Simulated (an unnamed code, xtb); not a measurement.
# CH4AlOSi: 9 structures ranked

9 gas-phase structures of CH4AlOSi, found in a search over its isomers (lower ones may exist). Each was relaxed with GFN2-xTB; where two conformers were screened, the lower at r2SCAN-D4/def2-SVP is listed:

A. `[CH3][Al]1[O][SiH]1`, a doublet
B. `C[Si@@H]1[O][Al]1`, a doublet
C. `[CH3][AlH][Si]=O`, a doublet
D. `C[Si]1[O][AlH]1`, a doublet
E. a doublet given by its coordinates
F. `C=[SiH][O][AlH]`, a doublet
G. `[H]/[C]=[SiH]/[O][AlH2]`, a doublet
H. a doublet given by its coordinates
I. `C=[Si][AlH][OH]`, a doublet

E (Å):

```xyz
8

C     0.6512    0.0895   -0.9441
Al   -0.2608   -1.4364    0.1567
O    -0.9186   -0.1858    1.1492
Si   -0.2688    1.1288    0.3830
H     0.3323    0.2683   -1.9714
H     1.7378    0.1797   -0.9279
H    -1.3583    1.9551   -0.1224
H     0.5917    1.8346    1.3243
```

Close contacts (Å): C1–Al2 2.09, C1–Si4 1.92, Al2–O3 1.73, Al2–Si4 2.58, O3–Si4 1.65, C1–H5 1.09, C1–H6 1.09, Si4–H7 1.46, Si4–H8 1.46.

H (Å):

```xyz
8

C    -1.5452   -0.7355   -1.4708
Al    1.2656    1.9985   -0.7965
O     0.9278    0.5028   -1.4632
Si    0.2791   -0.8892   -2.0506
H    -2.1649   -1.5414   -1.8605
H    -1.6101   -0.7658   -0.3817
H    -1.9807    0.2112   -1.7948
H     0.1373    3.1211   -0.6656
```

Close contacts (Å): C1–Si4 1.92, Al2–O3 1.67, O3–Si4 1.64, C1–H5 1.09, C1–H6 1.09, C1–H7 1.09, Al2–H8 1.60.

**Question.** Make a reasoned guess at their ranking by r2SCAN-D4/def2-SVP single-point energy.

**Answer.** Calculated order at r2SCAN-D4/def2-SVP: E (0.0), B (9.3), H (24.8), D (30.0), F (34.6), A (35.8), I (53.5), C (55.9), G (77.7) kcal/mol.

Energies above the lowest of each column, in kcal/mol:

```csv
structure,GFN2-xTB,HF/STO-3G,r2SCAN-D4/def2-SVP
E,7.9,0.0,0.0
B,17.3,14.6,9.3
H,0.0,25.7,24.8
D,8.0,34.7,30.0
F,10.5,71.5,34.6
A,11.7,40.4,35.8
I,24.1,70.6,53.5
C,7.2,50.9,55.9
G,16.4,82.2,77.7
```

r2SCAN-D4/def2-SVP puts E lowest; GFN2-xTB picks H. Some further structures that were screened fall inside this span and aren't listed. Flexible structures stand in one conformer each, not always the lowest. Frequencies (PBE0-D3(BJ)/def2-SVP) were run for E alone. Open shells are spin-unrestricted, some with notable spin contamination.

Over these structures GFN2-xTB departs from r2SCAN-D4/def2-SVP by 14.9 kcal/mol on average once a common shift is removed. The r2SCAN-D4/def2-SVP energy: about 3.3 s on a shared host (unnamed code).

Hardware for the timed runs behind this: 2 threads of Arm Neoverse V1. The machines were shared with other jobs. The unnamed code was a development build.
